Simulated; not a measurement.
Sg4+, 102 electrons, occupied as [Rn] 5f14 6d2.

All-electron calculation, non-relativistic Kohn-Sham, LDA (Slater exchange, Perdew-Wang correlation), spin-polarised, spherical densities, point nucleus; open shells are filled with parallel spins first (spin-orbit coupling, left out, can overturn this in heavy ions); relativity is left out, which matters for an element this heavy. Program: a radial shooting solver on a logarithmic mesh with Libxc functionals.

Energy parts (hartree):
part                       energy
total                 -35914.9014
kinetic                35906.4761
electron-nucleus      -85066.7926
Hartree                13781.9807
exchange-correlation    -536.5656

Orbitals (lengths in bohr, moments of r in powers of bohr; <r^-3> diverges for s and p1/2; r(max) is where P^2 peaks):
orbital  occ.  eigenvalue (hartree)   <1/r>  <r^-3>    r(max)
1s up       1             -4953.287   105.4       -  0.009472
1s down     1             -4953.287   105.4       -  0.009472
2s up       1             -885.4389   25.15       -   0.05105
2s down     1             -885.4363   25.15       -   0.05105
2p up       3             -860.9674   25.21   43770   0.03942
2p down     3             -860.9652   25.21   43770   0.03942
3s up       1             -234.8425   10.03       -    0.1368
3s down     1             -234.8414   10.03       -    0.1368
3p up       3             -222.4428   10.00   10210    0.1277
3p down     3             -222.4417   10.00   10210    0.1277
3d up       5             -199.1911   9.974    1889   0.09890
3d down     5             -199.1895   9.974    1889   0.09891
4s up       1             -64.85421   4.669       -    0.2930
4s down     1             -64.85238   4.669       -    0.2930
4p up       3             -58.83626   4.604    2825    0.2885
4p down     3             -58.83436   4.604    2825    0.2885
4d up       5             -47.51576   4.475   489.1    0.2744
4d down     5             -47.51360   4.476   489.1    0.2744
4f up       7             -31.59384   4.287   135.8    0.2263
4f down     7             -31.59184   4.287   135.8    0.2263
5s up       1             -15.90367   2.268       -    0.5801
5s down     1             -15.89978   2.268       -    0.5801
5p up       3             -13.35563   2.183   761.5    0.5911
5p down     3             -13.35163   2.183   761.5    0.5911
5d up       5              -8.76605   1.995   115.1    0.6161
5d down     5              -8.76137   1.995   115.2    0.6161
6s up       1              -3.51911  0.9822       -     1.212
6s down     1              -3.48348  0.9867       -     1.209
5f up       7              -3.09367   1.597   21.49    0.6806
5f down     7              -3.08400   1.601   21.58    0.6803
6p up       3              -2.74715  0.8900   129.3     1.304
6p down     3              -2.70631  0.8945   131.1     1.299
6d up       2              -1.57296  0.6855   12.75     1.597
6d down     0              -1.52432  0.6870   12.88     1.590
7s up       0              -1.21568  0.4485       -     2.664
7s down     0              -1.18008  0.4413       -     2.683
7p up       0              -0.99638  0.4021   27.76     2.976
7p down     0              -0.96812  0.3937   26.17     3.010
7d up       0              -0.66681  0.3153   3.103     3.882
6f up       0              -0.66540  0.3758  0.9016     2.807
7d down     0              -0.65274  0.3078   2.926     3.953
6f down     0              -0.63510  0.3600  0.7851     2.916

The highest occupied level is 6d up at -42.802 eV. The density falls to 0.001 e/bohr^3 at r = 3.34 bohr. The electron density at the nucleus is 8.627e+05 e/bohr^3. For comparison, the ionisation energy in NIST's Atomic Spectra Database is 47.2 eV (semi-empirical). In exact Kohn-Sham theory the highest level is minus the ionisation energy, but local and semilocal functionals leave it too shallow, through self-interaction and a potential that decays too fast; potentials with the right tail come closer.

Time and hardware: the run behind this took 0.4 s of wall time on one thread (processor not recorded).
